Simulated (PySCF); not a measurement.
Compound: C7H12P2.
SMILES with atom numbers: `[CH:1]#[C:2][P:3](/[CH:4]=[CH:5]\[PH2:6])[CH2:7][CH2:8][CH3:9]` (hydrogens: H10 on C1; H11 on C4; H12 on C5; H13, H14 on P6; H15, H16 on C7; H17, H18 on C8; H19, H20, H21 on C9)

Method: PBE0-D3(BJ)/def2-SVP geometry optimisation, gas phase in PySCF 2.14.0; density fitting, grid level 1; the optimiser is geomeTRIC in internal coordinates, started from a GFN2-xTB structure with every atom displaced at random (about 0.01 Å).

Step 0: E = -26002.4777 eV
```
atom  x, y, z in Å  |  force x, y, z in eV/Å
C1      1.1466    3.3743   -0.5262   -0.632   4.255  -1.538
C2      1.2557    2.2646   -0.1478    0.544  -3.769   1.542
P3      1.5096    0.6709    0.5551    0.527  -0.101  -0.342
C4      2.3826   -0.0787   -0.8823   -0.571  -0.093   1.146
C5      2.6928   -1.3712   -0.9113   -0.171  -0.016   0.548
P6      2.2705   -2.5473    0.3991   -1.172  -0.245  -0.434
C7     -0.1743   -0.0172    0.2740   -0.453   0.772   0.210
C8     -1.1711    0.6108    1.2340   -0.836  -0.398  -0.054
C9     -2.5954    0.0770    1.0225    0.757   0.351  -1.367
H10     0.9851    4.3696   -0.8972    0.092   0.022   0.018
H11     2.5991    0.5807   -1.6864    0.368   0.674  -1.027
H12     3.1737   -1.7979   -1.7695    0.384  -0.292  -0.786
H13     3.5121   -3.1239    0.4440    1.219  -0.739   0.113
H14     2.5189   -1.6899    1.4751    0.017   0.456   0.600
H15    -0.4807    0.1628   -0.7634    0.019  -0.048  -0.177
H16    -0.1292   -1.0846    0.4332    0.067  -0.813   0.073
H17    -1.1783    1.7033    1.1107    0.074   0.103   0.035
H18    -0.8891    0.3972    2.2723    0.244   0.076   0.184
H19    -3.2972    0.5124    1.7059   -0.633   0.479   0.664
H20    -2.6431   -1.0004    1.1404    0.047  -0.585   0.093
H21    -2.9421    0.3027   -0.0170    0.108  -0.090   0.501
```

Step 1: E = -26002.7536 eV
```
atom  x, y, z in Å  |  force x, y, z in eV/Å
C1      1.1625    3.4841   -0.5731    0.110  -0.379   0.203
C2      1.2949    2.3405   -0.1715   -0.076   0.237  -0.167
P3      1.5207    0.7237    0.5140   -0.073  -0.142   0.063
C4      2.3619   -0.0978   -0.8854    0.001   0.283  -0.229
C5      2.7106   -1.3928   -0.9026    0.161  -0.119  -0.116
P6      2.3170   -2.6495    0.3597    0.307   0.030   0.180
C7     -0.2010    0.0237    0.3064    0.054  -0.113  -0.043
C8     -1.2295    0.6164    1.2565    0.051   0.073   0.013
C9     -2.6211    0.0557    1.0163   -0.179  -0.031   0.180
H10     1.0721    4.4975   -0.9104   -0.046   0.115  -0.059
H11     2.6007    0.5452   -1.7497   -0.005  -0.187   0.179
H12     3.2173   -1.7891   -1.7972   -0.103   0.074   0.100
H13     3.6443   -3.2108    0.4719   -0.307   0.157  -0.013
H14     2.4430   -1.7812    1.5029   -0.031  -0.139  -0.122
H15    -0.5073    0.1551   -0.7442   -0.007  -0.005   0.013
H16    -0.1026   -1.0680    0.4774    0.000   0.149  -0.029
H17    -1.2463    1.7139    1.1364    0.001  -0.017  -0.002
H18    -0.9177    0.4293    2.2984   -0.004   0.002  -0.001
H19    -3.3593    0.4821    1.7206    0.126  -0.049  -0.096
H20    -2.6416   -1.0407    1.1417    0.015   0.056  -0.013
H21    -2.9721    0.2778   -0.0028    0.006   0.005  -0.044
```

Step 2: E = -26002.7589 eV
```
atom  x, y, z in Å  |  force x, y, z in eV/Å
C1      1.1634    3.4701   -0.5376    0.043   0.023   0.049
C2      1.2971    2.3178   -0.1709   -0.037   0.041  -0.044
P3      1.5254    0.6860    0.4759   -0.038   0.113  -0.049
C4      2.3766   -0.0953   -0.9394   -0.039   0.066   0.089
C5      2.7218   -1.3913   -0.9204    0.024  -0.043   0.002
P6      2.2606   -2.5804    0.3840    0.139  -0.161  -0.036
C7     -0.1994    0.0046    0.2642    0.021  -0.013  -0.038
C8     -1.2021    0.5916    1.2465    0.024   0.017   0.006
C9     -2.6064    0.0480    1.0352   -0.040  -0.008   0.028
H10     1.0621    4.4942   -0.8503   -0.019  -0.028  -0.010
H11     2.6356    0.5408   -1.7943    0.004  -0.044   0.026
H12     3.2405   -1.8195   -1.7877   -0.024  -0.003   0.010
H13     3.5647   -3.1362    0.5782   -0.050   0.002   0.004
H14     2.3413   -1.6762    1.4922   -0.007   0.015  -0.024
H15    -0.5205    0.1604   -0.7784   -0.002   0.010   0.007
H16    -0.1070   -1.0867    0.4108   -0.032   0.010  -0.003
H17    -1.2094    1.6905    1.1444   -0.006  -0.004  -0.005
H18    -0.8684    0.3844    2.2776    0.007   0.004   0.003
H19    -3.3162    0.4721    1.7626    0.018   0.002  -0.011
H20    -2.6336   -1.0481    1.1455    0.008   0.005  -0.005
H21    -2.9797    0.2884    0.0270    0.007  -0.005   0.000
```

Q: Estimate the geometry and energy of step 3. (The exact step hangs on the optimiser's Hessian estimate; all steps are aligned on step 2, rigid shifts and turns removed.)

A: E = -26002.7636 eV, largest force 0.375 eV/Å
```
atom  x, y, z in Å  |  force x, y, z in eV/Å
C1      1.1412    3.4530   -0.5468   -0.025   0.365  -0.081
C2      1.2671    2.3030   -0.1778    0.051  -0.206   0.039
P3      1.4849    0.6760    0.4854    0.041  -0.020   0.013
C4      2.3772   -0.1135   -0.9002   -0.046  -0.142   0.209
C5      2.7761   -1.3964   -0.9015   -0.059   0.068   0.108
P6      2.3917   -2.6854    0.3323   -0.239   0.054  -0.151
C7     -0.2402    0.0098    0.2584    0.004   0.044  -0.026
C8     -1.2309    0.6255    1.2367   -0.021  -0.031   0.004
C9     -2.6452    0.0956    1.0509    0.094   0.012  -0.123
H10     1.0347    4.4765   -0.8695    0.007  -0.135   0.030
H11     2.6461    0.5237   -1.7427    0.013   0.125  -0.165
H12     3.3176   -1.7600   -1.7790    0.066  -0.072  -0.106
H13     3.7188   -3.1461    0.5179    0.224  -0.080   0.029
H14     2.3873   -1.8497    1.4865   -0.017   0.103   0.090
H15    -0.5572    0.1582   -0.7860   -0.007   0.022  -0.004
H16    -0.1623   -1.0768    0.4179   -0.008  -0.120   0.023
H17    -1.2243    1.7220    1.1159   -0.014   0.009  -0.007
H18    -0.8921    0.4318    2.2688    0.018   0.008   0.001
H19    -3.3366    0.5435    1.7753   -0.082   0.050   0.073
H20    -2.6831   -0.9964    1.1824   -0.003  -0.043   0.005
H21    -3.0242    0.3210    0.0402    0.004  -0.012   0.037
```

The energy changes by -0.0047 eV. The first-order estimate −F·Δx gives -0.0321 eV and the mean of the old and new forces, exact on a quadratic surface, -0.0059 eV. The step makes an angle of 75° with the force vector and moves no atom by more than 0.180 Å.

The cost below is that of the whole optimisation. On AMD EPYC 7R43, one thread, shared host with 256 logical CPUs at a one-minute load of 72, this took 2.6 min wall and 0.87 GiB of memory at its peak.
